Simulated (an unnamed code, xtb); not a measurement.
Conformer energy: GFN2-xTB against PBE0 for 8 period-3 main-group species (kcal/mol; each level at its own relaxed geometries; xtb for GFN2-xTB; the unnamed code for the rest; where no basis is named, def2-TZVP; DFT functionals carry a dispersion term only where D3 is named).

```
species                                                                                                                                                                 quantity  GFN2-xTB  PBE  PBE0  GFN2-xTB − PBE0
-------------------------------------------------  -----------------------------------------------------------------------------------------------------------------------------  --------  ---  ----  ---------------
C2H10OSi2 (SMILES C[SiH2]C[SiH2]O), singlet                          C[SiH2]C[SiH2]O (C1) above C[SiH2]C[SiH2]O (C1) [another conformation, C–Si–C–Si torsions 76° against 171°]      -0.5  0.2   0.2             -0.6
C2H9NSi2 (SMILES N[C@@H]1C[SiH2][SiH2]1), singlet  N[C@@H]1C[SiH2][SiH2]1 (C1) above N[C@@H]1C[SiH2][SiH2]1 (C1) [another conformation, C–C–N–H torsions 69/172° against 58/62°]       0.9  0.8   1.1             -0.1
C2H11NSi2 (SMILES C[SiH2][SiH2]CN), singlet                          C[SiH2][SiH2]CN (C1) above C[SiH2][SiH2]CN (C1) [another conformation, C–Si–Si–C torsions 173° against 41°]      -0.5  0.5   0.6             -1.1
C4H12Si (SMILES CC[SiH](C)C), singlet                                   CC[SiH](C)C (Cs) above CC[SiH](C)C (C1) [another conformation, C–C–Si–C torsions 61/62° against 60/177°]       0.2  0.2   0.2              0.0
C2H8OSi (SMILES CC[SiH2]O), singlet                                               CC[SiH2]O (Cs) above CC[SiH2]O (C1) [another conformation, C–C–Si–O torsions 180° against 61°]      -0.5  0.1   0.1             -0.6
CH6F2Si2 (SMILES F[SiH2][C@H](F)[SiH3]), singlet         F[SiH2][C@@H](F)[SiH3] (C1) above F[SiH2][C@H](F)[SiH3] (C1) [another conformation, F–C–Si–F torsions 177° against 77°]      -0.6  0.4   0.4             -0.9
C2H9NSi (SMILES C[C@H](N)[SiH3]), singlet                        C[C@H](N)[SiH3] (C1) above C[C@H](N)[SiH3] (C1) [another conformation, C–C–N–H torsions 64/178° against 58/60°]       1.0  0.0   0.3             +0.7
C2H6F2Si (SMILES C[SiH2]C(F)F), singlet                                  C[SiH2]C(F)F (C1) above C[SiH2]C(F)F (Cs) [another conformation, C–Si–C–F torsions 58/176° against 59°]       0.0  0.4   0.4             -0.4
```

Over these rows GFN2-xTB lies above PBE0 in 1 and below it in 6. Mean signed difference -0.38 kcal/mol (median -0.52), mean absolute 0.56 kcal/mol. Range: -1.1 (C2H11NSi2 (SMILES C[SiH2][SiH2]CN), singlet) to +0.7 (C2H9NSi (SMILES C[C@H](N)[SiH3]), singlet); nearest: C4H12Si (SMILES CC[SiH](C)C), singlet.

Energies are electronic, between relaxed structures, without zero-point terms. PBE0 is itself an approximate functional, so these are differences between two approximations. How the rows were picked: each rests on the lowest structure that PBE0 found for a species, and only if it has the bonds drawn (isomer and cluster sets apart). 191 such values of this class stand on points that pass the checks (modes over 15 cm⁻¹, clear bonding, no singlet with degenerate open orbitals and, where defined, T1 under 0.022 for singlets or 0.03 for open shells and <S²> within 0.1 of the pure value); species with a large T1 in CCSD(T) are not taken. For 59 of them GFN2-xTB reaches like points (same bonds, angles within 12°, torsions within 30°, angle sums at three-coordinate atoms within 8°) that pass too; the other 132 are left out, so the spread may be understated. These 8, one a species, are a random draw from those not tabulated elsewhere. Differences are taken before rounding.
